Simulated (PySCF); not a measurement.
Delta-SCF ions had no search for a lower state. Excitations are Tamm–Dancoff values on a coarser integration grid. The basis has no diffuse functions, so Rydberg states are missing or too high.

Cartesian coordinates (Å):
```xyz
11

C     -1.3986    -0.2589     0.2555
C     -0.4335     0.6979    -0.3646
C      0.8942     0.5664    -0.3306
N      1.6050    -0.4217     0.3307
H     -2.3617    -0.2360    -0.2580
H     -1.0404    -1.2937     0.2123
H     -1.5918    -0.0318     1.3107
H     -0.8319     1.5770    -0.8564
H      1.5211     1.3149    -0.8044
H      2.4903    -0.6651    -0.0818
H      1.0734    -1.2352     0.5985
```
Charge 0, multiplicity 1.

Task: Give the total energy, S1 oscillator strength, vertical ionisation energy (Delta-SCF), S1–T1 gap (TDA), LUMO, HOMO–LUMO gap, S1 excitation (TDA) and HOMO at the level PBE-D3(BJ)/def2-TZVP // PBE0-D4/def2-TZVP in PySCF 2.14.0.

Result: 
total energy: -173.1041 Ha
S1 oscillator strength: 0.006
vertical ionisation energy (Delta-SCF): 7.86 eV
S1–T1 gap (TDA): 0.76 eV
LUMO: 0.20 eV
HOMO–LUMO gap: 4.80 eV
S1 excitation (TDA): 4.88 eV
HOMO: -4.59 eV
